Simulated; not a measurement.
Species: Bh. Configuration: [Rn] 5f13 6d6 7s2 (not the ground configuration).

Calculated with a radial shooting solver on a logarithmic mesh with Libxc functionals: scalar-relativistic Kohn-Sham, r2SCAN, spin-polarised, spherical densities, finite nucleus; open shells are filled with parallel spins first (spin-orbit coupling, left out, can overturn this in heavy ions); meta-GGA in the generalised Kohn-Sham scheme; Fermi nuclear charge, rms radius 5.97 fm (estimated from 0.836 A^(1/3) + 0.57 fm).

Energy parts (hartree):
| part | energy |
|---|---|
| total | -41483.8472 |
| kinetic | 52914.8626 |
| electron-nucleus | -108753.7066 |
| Hartree | 14979.5825 |
| exchange-correlation | -624.5857 |

Orbitals (lengths in bohr, moments of r in powers of bohr):
orbital  occ.  eigenvalue (hartree)      <r>
1s up       1             -6249.000  0.01069
1s down     1             -6249.000  0.01069
2s up       1             -1245.856  0.04482
2s down     1             -1245.850  0.04482
2p up       3             -965.4982  0.04411
2p down     3             -965.4928  0.04411
3s up       1             -330.2735   0.1164
3s down     1             -330.2613   0.1164
3p up       3             -254.7343   0.1246
3p down     3             -254.7206   0.1246
3d up       5             -204.1398   0.1146
3d down     5             -204.1266   0.1146
4s up       1             -92.20177   0.2488
4s down     1             -92.19296   0.2488
4p up       3             -67.65040   0.2754
4p down     3             -67.64526   0.2754
4d up       5             -48.28422   0.2845
4d down     5             -48.27681   0.2844
4f up       7             -29.64982   0.2720
4f down     7             -29.63663   0.2720
5s up       1             -22.86040   0.4981
5s down     1             -22.82073   0.4979
5p up       3             -14.86507   0.5697
5p down     3             -14.81862   0.5696
5d up       5              -7.95793   0.6472
5d down     5              -7.90960   0.6471
5f up       7              -1.57830   0.8176
5f down     6              -1.52347   0.8140
6s up       1              -3.81085    1.050
6s down     1              -3.74864    1.044
6p up       3              -1.78365    1.320
6p down     3              -1.68615    1.305
6d up       5              -0.24092    2.045
6d down     1              -0.13148    2.188
7s up       1              -0.31605    2.735
7s down     1              -0.24044    2.972

The highest occupied level is 6d down at -3.578 eV. Summed over all electrons, <r^2> = 83.72 bohr^2, which gives a Langevin (diamagnetic) susceptibility term of -66.3 x 10^-6 cm^3/mol. The electron density at the nucleus is 2.566e+07 e/bohr^3 (large components only).

Timing: the calculation behind this took 0.42 s of wall time on one thread (processor not recorded).
